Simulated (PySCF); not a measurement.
How methods differ on the ionisation energy of Hs⁷⁴⁺

Hs⁷⁴⁺ [Ar] 3d10 4s2 4p4 (3P) → Hs⁷⁵⁺ [Ar] 3d10 4s2 4p3 (4S), as a difference of total energies. All numbers are calculated (PySCF 2.14, no relativity, point nucleus, in an even-tempered Gaussian basis (17 s from 14 bohr⁻², ratio 2.5; 11 p from 18 bohr⁻², ratio 2.5; 7 d from 31 bohr⁻², ratio 2.5; 4 f from 85 bohr⁻², ratio 2.7; 4 g from 130 bohr⁻², ratio 2.7)). Correlated levels: outer shells: [Ne] frozen; virtual orbitals above 40 to 60 times the deepest correlated orbital energy dropped. The calculations carry no spin-orbit coupling.

```json
{"method": "UHF", "ionisation energy (eV)": "5684.8"}
{"method": "LDA", "ionisation energy (eV)": "5690.6"}
{"method": "PBE", "ionisation energy (eV)": "5689.8"}
{"method": "PBE0", "ionisation energy (eV)": "5689.1"}
{"method": "r2SCAN", "ionisation energy (eV)": "5688.0"}
{"method": "M06", "ionisation energy (eV)": "5689.8"}
{"method": "M06-2X", "ionisation energy (eV)": "5686.9"}
{"method": "MP2 (outer shells)", "ionisation energy (eV)": "5686.3"}
{"method": "SCS-MP2 (outer shells)", "ionisation energy (eV)": "5686.2"}
```

Spin-orbit coupling is strong in these open shells (close to jj coupling). The scalar numbers leave it out and a first-order estimate fails, so it can dominate the gap to the real levels.

All relativistic terms are absent from these numbers, so their closeness to the reference says little about the methods.

For comparison: 5880 ± 90 eV (theoretical estimate listed by NIST; NIST Atomic Spectra Database, ionization energies).
